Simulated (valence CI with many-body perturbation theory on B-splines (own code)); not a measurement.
## E1 transitions of Fm⁸⁶⁺

Computed by valence CI with perturbative core correlation (CI+MBPT): four valence electrons over a frozen Dirac-Fock core [Ne], a basis of 11 s, 11 p, 9 d, 7 f, 5 g, 2 h, 1 i functions for each j, with the one-electron correlation potential Σ1 (screened to all orders), the two-electron term Σ2, the three-electron term Σ3, Breit, model QED; selected single and double excitations, second order for the rest (own B-spline code, finite nucleus).

No measured spectrum was set against this ion. As an estimate, large intervals hold to a few tenths of a per cent, small ones and those within an open d or f shell to about a per cent.

Lines 151 to 200 of 275 in falling wavelength, among levels below 34882 × 10³ cm⁻¹, chosen from the strongest by gf and those to the six lowest levels. Wavelengths and rates use the calculated energies. Electric multipoles are in the length gauge, E1 and E2 with the static RPA response of the core. Weak lines are less certain than strong ones. Lines between different terms over intervals too small for the method are left out, as are lines whose strength nearly cancels. The highest levels of a list are the least certain.

Levels are named by their leading jj configuration (3d3/2^4 stands for four electrons in 3d with j = 3/2), which in mixed levels can hold well under half, so a name can repeat and another be missing. Letters in brackets count levels of one name in rising energy.

```csv
λ vac (nm),Upper,Lower,A (s⁻¹),log gf,Branch %
0.6474,(3s 3p1/2 3p3/2^2) J=2 [b],(3s^2 3p1/2 3p3/2) J=1,2.36e+12,-1.13,13.9
0.6468,(3p1/2^2 3p3/2^2) J=0,(3s 3p1/2^2 3p3/2) J=1,1.46e+13,-1.04,97.8
0.6464,(3p1/2^2 3p3/2 3d3/2) J=2,(3s 3p1/2^2 3d3/2) J=1,1.71e+13,-0.27,98.0
0.6463,(3s 3p1/2 3p3/2 3d3/2) J=3 [b],(3s^2 3p1/2 3d3/2) J=2,1.14e+13,-0.30,27.3
0.6459,(3s 3p1/2 3p3/2 3d5/2) J=3 [d],(3s^2 3p1/2 3d5/2) J=3,1.30e+13,-0.24,41.9
0.6457,(3s 3p1/2 3p3/2^2) J=1 [a],(3s^2 3p1/2 3p3/2) J=1,1.17e+13,-0.66,99.0
0.6452,(3s 3p1/2 3p3/2 3d5/2) J=2 [c],(3s^2 3p1/2 3d5/2) J=2,4.25e+12,-0.88,55.9
0.6446,(3s 3p1/2 3p3/2 3d5/2) J=3 [d],(3s^2 3p1/2 3d5/2) J=2,1.60e+13,-0.16,51.5
0.6446,(3s 3p1/2 3p3/2 3d5/2) J=1 [c],(3s^2 3p1/2 3d5/2) J=2,3.06e+12,-1.24,62.2
0.6443,(3p1/2^2 3p3/2 3d3/2) J=1,(3s 3p1/2^2 3d3/2) J=1,5.36e+12,-1.00,50.6
0.6441,(3p1/2^2 3p3/2^2) J=2,(3s 3p1/2^2 3p3/2) J=2,1.69e+12,-1.28,13.1
0.6438,(3s 3p1/2 3p3/2 3d3/2) J=1 [b],(3s^2 3p1/2 3d3/2) J=2,8.79e+12,-0.79,19.8
0.6427,(3s 3p1/2 3p3/2 3d3/2) J=3 [c],(3s^2 3p1/2 3d3/2) J=2,3.67e+13,0.20,80.8
0.6424,(3p1/2^2 3p3/2 3d3/2) J=3,(3s 3p1/2^2 3d3/2) J=2,4.34e+13,0.27,99.2
0.6422,(3s 3p1/2 3p3/2^2) J=1 [b],(3s^2 3p1/2 3p3/2) J=2,4.58e+13,-0.07,80.3
0.6420,(3s 3p1/2 3p3/2 3d3/2) J=1 [c],(3s^2 3p1/2 3d3/2) J=2,4.31e+13,-0.10,87.0
0.6413,(3s 3p1/2 3p3/2 3d3/2) J=1 [b],(3s 3p1/2^2 3p3/2) J=1,2.08e+12,-1.41,4.7
0.6404,(3s 3p1/2 3p3/2 3d5/2) J=2 [d],(3s^2 3p1/2 3d5/2) J=3,3.68e+13,0.05,75.2
0.6401,(3s 3p1/2 3p3/2 3d3/2) J=2 [c],(3s^2 3p1/2 3d3/2) J=2,1.00e+13,-0.51,14.8
0.6396,(3s 3p1/2 3p3/2 3d3/2) J=1 [c],(3s 3p1/2^2 3p3/2) J=1,2.67e+11,-2.31,0.5
0.6391,(3s 3p1/2 3p3/2 3d5/2) J=2 [d],(3s^2 3p1/2 3d5/2) J=2,9.66e+12,-0.53,19.7
0.6383,(3s 3p1/2 3p3/2 3d3/2) J=2 [b],(3s 3p1/2^2 3p3/2) J=2,4.27e+12,-0.88,23.6
0.6381,(3s 3p1/2 3p3/2^2) J=1 [b],(3s^2 3p1/2 3p3/2) J=1,1.11e+13,-0.69,19.4
0.6376,(3s 3p1/2 3p3/2 3d3/2) J=2 [c],(3s 3p1/2^2 3p3/2) J=1,2.81e+12,-1.07,4.2
0.6365,(3s^2 3d3/2^2) J=2,(3s^2 3p1/2 3d3/2) J=1,9.62e+13,0.47,73.3
0.6334,(3s 3p1/2 3p3/2 3d3/2) J=3 [b],(3s 3p1/2^2 3p3/2) J=2,3.04e+13,0.11,72.4
0.6329,(3s^2 3p3/2 3d3/2) J=3,(3s^2 3p1/2 3p3/2) J=2,3.72e+13,0.19,99.9
0.6309,(3s 3p1/2 3p3/2 3d3/2) J=1 [b],(3s 3p1/2^2 3p3/2) J=2,3.32e+13,-0.23,75.0
0.6299,(3s 3p1/2 3p3/2 3d3/2) J=2 [d],(3s^2 3p1/2 3d3/2) J=2,2.68e+13,-0.10,30.7
0.6298,(3s 3p1/2 3p3/2 3d3/2) J=3 [c],(3s 3p1/2^2 3p3/2) J=2,8.55e+12,-0.45,18.8
0.6294,(3s 3p1/2 3d3/2^2) J=1 [a],(3s 3p1/2^2 3d3/2) J=2,2.58e+13,-0.34,47.0
0.6292,(3s^2 3d3/2 3d5/2) J=3,(3s^2 3p1/2 3d5/2) J=3,5.03e+13,0.32,65.7
0.6292,(3s 3p1/2 3p3/2 3d3/2) J=1 [c],(3s 3p1/2^2 3p3/2) J=2,6.02e+12,-0.97,12.2
0.6280,(3s^2 3d3/2 3d5/2) J=3,(3s^2 3p1/2 3d5/2) J=2,2.45e+13,0.01,32.1
0.6278,(3s 3p1/2 3p3/2 3d3/2) J=1 [d],(3s^2 3p1/2 3d3/2) J=2,7.40e+11,-1.88,0.8
0.6276,(3s 3p1/2 3p3/2 3d3/2) J=2 [d],(3s 3p1/2^2 3p3/2) J=1,2.11e+13,-0.21,24.2
0.6273,(3s 3p1/2 3p3/2 3d3/2) J=2 [c],(3s 3p1/2^2 3p3/2) J=2,5.12e+13,0.18,75.7
0.6273,(3s^2 3p3/2 3d3/2) J=1,(3s^2 3p1/2 3p3/2) J=2,4.87e+12,-1.06,6.1
0.6263,(3s^2 3p3/2 3d3/2) J=2,(3s^2 3p1/2 3p3/2) J=2,7.31e+13,0.33,75.2
0.6260,(3s^2 3d3/2 3d5/2) J=4,(3s^2 3p1/2 3d5/2) J=3,6.14e+13,0.51,97.5
0.6257,(3s 3p1/2 3d3/2^2) J=1 [a],(3s 3p1/2^2 3d3/2) J=1,2.90e+13,-0.29,52.8
0.6256,(3s 3p1/2 3d3/2^2) J=1 [b],(3s 3p1/2^2 3d3/2) J=2,1.21e+13,-0.67,18.4
0.6255,(3s 3p1/2 3p3/2 3d3/2) J=1 [d],(3s 3p1/2^2 3p3/2) J=1,8.40e+13,0.17,91.4
0.6251,(3s^2 3d3/2 3d5/2) J=2,(3s^2 3p1/2 3d5/2) J=3,1.79e+13,-0.28,23.1
0.6250,(3s 3p1/2 3d3/2^2) J=0,(3s 3p1/2^2 3d3/2) J=1,6.61e+13,-0.41,99.8
0.6247,(3s^2 3d3/2^2) J=0 [b],(3s^2 3p1/2 3d3/2) J=1,1.43e+14,-0.08,99.5
0.6240,(3s 3p1/2 3d3/2^2) J=2 [b],(3s 3p1/2^2 3d3/2) J=2,7.39e+13,0.33,82.5
0.6239,(3s^2 3d3/2 3d5/2) J=2,(3s^2 3p1/2 3d5/2) J=2,5.75e+13,0.23,74.4
0.6239,(3s^2 3d3/2^2) J=0 [a],(3s 3p1/2^2 3p3/2) J=1,5.74e+13,-0.47,79.8
0.6235,(3s^2 3p3/2 3d3/2) J=0,(3s^2 3p1/2 3p3/2) J=1,6.12e+13,-0.45,100.0
```

The calculation behind this needed 3 min of wall time on one thread of Arm Neoverse V2. The host was shared, so the time is rough.
